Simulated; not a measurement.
Reaction (formal exchange of groups at a C–C bond): `CC[O][GaH2]` + trifluoromethane → `FC(F)(F)C[O][GaH2]` + CH₄

Gas-phase electronic energies from the program, PBE0-D4/def2-TZVP geometries. CCSD(T)/CBS is the MP2 limit (def2-TZVPP, def2-QZVPP) plus CCSD(T) − MP2 in def2-TZVPP, frozen cores. This one scheme is used for every species. Functionals use def2-TZVPP. B3LYP here is the variant with VWN-RPA as its local correlation; programs differ in this. HSE06 is defined as in plane-wave codes. For Ga outer-core shells are correlated without core-valence functions, which leaves a few kJ/mol of doubt a bond. Scalar relativity is left out up to krypton. Each species was taken in one conformer, which may not be the lowest.

| level | ΔE (kJ/mol) | difference from CCSD(T)/CBS |
| --- | --- | --- |
| PBE-D4 | -33.8 | 2.7 |
| B3LYP-D4 | -36.5 | 0.0 |
| r2SCANh-D4 | -41.5 | -5.0 |
| r2SCAN0-D4 | -41.1 | -4.6 |
| HSE06-D4 | -35.6 | 0.9 |
| CAM-B3LYP-D4 | -39.7 | -3.2 |
| r2SCAN | -41.2 | -4.7 |
| MP2/def2-SVP | -43.1 | -6.6 |
| MP2/def2-TZVPP | -34.0 | 2.5 |
| SCS-MP2/def2-QZVPP | -33.1 | 3.4 |
| CCSD(T)/CBS | -36.5 | 0 |

Question: What do rigid-rotor, harmonic-oscillator terms from PBE0-D4/def2-TZVP frequencies (298.15 K, 1 bar) make of the CCSD(T)/CBS value? (Best estimate.)

Answer: The calculation gave: ΔZPE = -8.3 kJ/mol, ΔH = -42.0 kJ/mol, ΔS = -26 J/(mol·K), ΔG = -34.3 kJ/mol. Modes under 50 cm⁻¹ make the entropy rough.

Largest T1 diagnostic among the species: 0.014.

From BLYP to BHLYP (50 % exact exchange), in def2-TZVPP and without D4, ΔE moves by −6.0 kJ/mol. Leaving LDA and LC-ωPBE aside and taking each functional with its dispersion term where it has one, the values, not all of them listed here, spread over 8.6 kJ/mol, from B97M-V to revPBE-D4. LDA lies −5.5 kJ/mol from PBE without D4.

CCSD(T)/CBS has its own doubt, a few kJ/mol and more with outer-core shells, so smaller differences from it don't rank the levels.

Wall-clock times of runs on species here (5 to 11 atoms): revPBE-D4/def2-TZVPP single point (4 runs), 0.25 to 2.8 s each; CAM-B3LYP-D4/def2-TZVPP single point (4 runs), 0.35 to 5 s each; r2SCANh-D4/def2-TZVPP single point (4 runs), 0.7 to 7.5 s each; CCSD(T)/def2-SVP single point (4 runs), 0.2 to 27 s each; PBE0-D4/def2-TZVP relaxation (4 runs), 0.85 s to 2 min each; PBE0-D4/def2-TZVP vibrational analysis (4 runs), 1.7 s to 4.6 min each. They ran on 2 to 4 threads of Arm Neoverse V2 (where recorded). Some hosts were shared, and the program was a development build.
